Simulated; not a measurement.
The numbers below are computed, except where a source is named.
Np II, 92 electrons, occupied as [Rn] 5f4 6d1 7s1.

Level of theory: scalar-relativistic Kohn-Sham, r2SCAN, spin-unpolarised, spherical densities, finite nucleus; meta-GGA in the generalised Kohn-Sham scheme; Fermi nuclear charge, rms radius 5.7436 fm (a radial shooting solver on a logarithmic mesh with Libxc functionals).

Energy parts (eV):
part                       energy
total                  -782365.89
kinetic                 923080.80
electron-nucleus      -1982424.35
Hartree                 290069.86
exchange-correlation    -13092.19

Orbitals (lengths in bohr, moments of r in powers of bohr; r(90%) holds 90 % of the orbital's charge):
orbital  occ.  eigenvalue (eV)  r(90%)
1s          2        -119164.7  0.0249
2s          2        -22417.48  0.0882
2p          6        -18564.25  0.0862
3s          2        -5701.301   0.214
3p          6        -4630.601   0.224
3d         10        -3712.240   0.211
4s          2        -1476.734   0.450
4p          6        -1125.859   0.489
4d         10        -775.3866   0.520
4f         14        -406.4859   0.537
5s          2        -336.4891   0.923
5p          6        -227.7160    1.05
5d         10        -112.9016    1.25
6s          2         -57.2516    2.05
6p          6         -30.9900    2.56
5f          4         -10.2052    2.27
7s          1          -9.2534    5.39
6d          1          -7.7537    4.49

The highest occupied level is 6d at -7.754 eV. Summed over all electrons, <r^2> = 79.20 bohr^2, which gives a Langevin (diamagnetic) susceptibility term of -62.7 x 10^-6 cm^3/mol. The density falls to 0.001 e/bohr^3 at r = 4.77 bohr. The electron density at the nucleus is 7.464e+06 e/bohr^3 (large components only). For comparison, the ionisation energy in NIST's Atomic Spectra Database is 11.5 eV (semi-empirical). In exact Kohn-Sham theory the highest level is minus the ionisation energy, but local and semilocal functionals leave it too shallow, through self-interaction and a potential that decays too fast; potentials with the right tail come closer.

Beside tabulated values, note that spin-unpolarised runs miss the spin-polarisation part of the exchange energy of open shells, and scalar-relativistic runs lack spin-orbit coupling.

The calculation behind this took 0.25 s of wall time on one thread (processor not recorded).
